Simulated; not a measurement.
Q: The uranium ion U4+ is in [Rn] 5f2. All-electron calculation, scalar-relativistic Kohn-Sham, r2SCAN, spin-polarised, spherical densities, finite nucleus; meta-GGA in the generalised Kohn-Sham scheme; Fermi nuclear charge, rms radius of each element as measured or else 0.836 A^(1/3) + 0.57 fm. Program: a radial shooting solver on a logarithmic mesh with Libxc functionals. Open shells are filled with parallel spins first. One electron is removed from 5f, 6p, 6s, 5d in turn, with full relaxation. Which removal costs least, and what does each cost?

A: 5f 47.488 eV; 6p 63.948 eV; 6s 90.840 eV; 5d 147.41 eV. The 5f electron leaves first.

Time and hardware: 5 timed runs behind this took 0.42 to 0.63 s of wall time each (median 0.43 s), on one thread (processor not recorded).
